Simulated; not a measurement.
The gradient vanishes at this geometry of H4O, reached from a start meant as OH4, here in pieces H2O + H + H.

```xyz
5

O     -0.2060     0.0000    -0.1696
H     -0.2270     0.0000     0.8170
H      0.7584     0.0000    -0.3789
H     -0.1628     1.5580    -0.1342
H     -0.1628    -1.5580    -0.1342
```
Charge 0, spin multiplicity 1.

Problem. Is this stationary point a minimum or a saddle point for PBE/def2-TZVP, restricted as run? Give the evidence from the Hessian.

Solution. First-order saddle, 889i cm⁻¹. Vibrational wavenumbers (cm⁻¹): 889i, 650, 694, 698, 1033, 1250, 1548, 3470, 3580. The lowest imaginary mode moves mainly H4, H5, H3, H2. Stepping along it and relaxing lowers the energy by 108.1 kcal/mol: it ends as a complex of H2O + H2 (closest contact O1···H3 2.6 Å), SMILES O.[H][H], and the point group is then Cs (minimum of the loosely bound pieces). At the end point: Distances between the pieces and their soft modes are only loosely converged.
